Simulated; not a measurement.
Be porphine (C₂₀H₁₂BeN₄). Total charge 0; singlet. Geometry PBE-D4/def2-SVP; atoms count from 1.

```xyz
37

C    -2.526    1.208    3.202
C    -2.131   -0.012    3.681
C    -1.246   -0.568    2.686
C    -0.641   -1.808    2.830
C     0.212   -2.349    1.878
C     0.838   -3.640    2.035
C     1.598   -3.835    0.913
C     1.418   -2.658    0.096
C     2.041   -2.497   -1.134
C     1.872   -1.370   -1.925
C     2.523   -1.210   -3.204
C     2.125    0.008   -3.685
C     1.241    0.565   -2.689
C     0.638    1.807   -2.831
C    -0.211    2.349   -1.878
C    -0.834    3.642   -2.033
C    -1.591    3.838   -0.909
C    -1.414    2.661   -0.093
C    -2.038    2.499    1.135
C    -1.874    1.369    1.924
N    -1.082    0.278    1.599
N    -0.564    1.737   -0.684
N     1.080   -0.279   -1.600
N     0.565   -1.736    0.685
H    -3.198    1.946    3.656
H    -2.402   -0.508    4.621
H    -0.847   -2.389    3.739
H     0.700   -4.297    2.901
H     2.229   -4.690    0.643
H     2.696   -3.300   -1.498
H     3.195   -1.948   -3.657
H     2.395    0.504   -4.625
H     0.842    2.387   -3.741
H    -0.697    4.299   -2.899
H    -2.220    4.694   -0.638
H    -2.693    3.302    1.500
Be   -0.001    0.000    0.000
```

Single mean-field runs in def2-TZVP are fitted with def2-universal-jkfit.

Q: Estimate the Mulliken populations of the heavy atoms from the PBE0/def2-TZVP orbitals of the program.

A: 
```tsv
atom	charge (e)
C1	-0.22
C2	-0.22
C3	0.28
C4	-0.42
C5	0.28
C6	-0.22
C7	-0.22
C8	0.28
C9	-0.42
C10	0.28
C11	-0.22
C12	-0.22
C13	0.28
C14	-0.42
C15	0.28
C16	-0.22
C17	-0.22
C18	0.28
C19	-0.42
C20	0.28
N21	-0.04
N22	-0.04
N23	-0.04
N24	-0.04
Be37	-0.08
```
Mulliken values depend strongly on the basis.

Q: And the Mayer bond orders between heavy atoms (over 0.3)?

A: C1–C2 1.59 (1.37 Å); C1–C20 1.10 (1.44 Å); C2–C3 1.10 (1.44 Å); C3–C4 1.28 (1.39 Å); C3–N21 1.29 (1.39 Å); C4–C5 1.28 (1.39 Å); C5–C6 1.10 (1.44 Å); C5–N24 1.29 (1.39 Å); C6–C7 1.59 (1.37 Å); C7–C8 1.10 (1.44 Å); C8–C9 1.28 (1.39 Å); C8–N24 1.29 (1.39 Å); C9–C10 1.28 (1.39 Å); C10–C11 1.10 (1.44 Å); C10–N23 1.29 (1.39 Å); C11–C12 1.59 (1.37 Å); C12–C13 1.10 (1.44 Å); C13–C14 1.28 (1.39 Å); C13–N23 1.29 (1.39 Å); C14–C15 1.28 (1.39 Å); C15–C16 1.10 (1.44 Å); C15–N22 1.29 (1.39 Å); C16–C17 1.59 (1.37 Å); C17–C18 1.10 (1.44 Å); C18–C19 1.28 (1.39 Å); C18–N22 1.29 (1.39 Å); C19–C20 1.28 (1.39 Å); C20–N21 1.29 (1.39 Å); N21–Be37 0.73 (1.95 Å); N22–Be37 0.73 (1.95 Å); N23–Be37 0.73 (1.95 Å); N24–Be37 0.73 (1.95 Å).
